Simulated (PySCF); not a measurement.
Input for PySCF:
```python
from pyscf import gto, scf, dft, solvent

mol = gto.M(
    atom='''
Si   -0.43645331   -0.36977585    0.50433177
H    -1.46116406   -0.73006974   -0.52712559
C     0.75878142    0.58965571   -0.64468426
H     1.62615502    0.97194639   -0.10888921
H     0.26247842    1.44353751   -1.10748186
H     1.13018851   -0.04648645   -1.44904261
''',
    basis='cc-pvdz',
    verbose=3,
)

mf = dft.RKS(mol)
mf.xc = 'm062x'
mf = mf.PCM()
mf.with_solvent.method = 'IEF-PCM'
mf.with_solvent.eps = 4.7113
mf.with_solvent.lebedev_order = 11
mf.kernel()
```

What is the computed number of basis functions (PySCF with M062X/cc-pVDZ, IEF-PCM(chloroform))?

52

What Mulliken (on the basis functions themselves) charges in atom order does M062X/cc-pVDZ, IEF-PCM(chloroform) give?

Si1 0.21, H2 -0.12, C3 -0.30, H4 0.06, H5 0.07, H6 0.07

Predict the nuclear repulsion energy from M062X/cc-pVDZ, IEF-PCM(chloroform).

48.3342 Eh

What is the computed dipole moment (M062X/cc-pVDZ, IEF-PCM(chloroform))?

1.29 D

Give the HOMO-LUMO gap at the level M062X/cc-pVDZ, IEF-PCM(chloroform).

5.63 eV

What is the computed HOMO energy (M062X/cc-pVDZ, IEF-PCM(chloroform))?

-7.11 eV
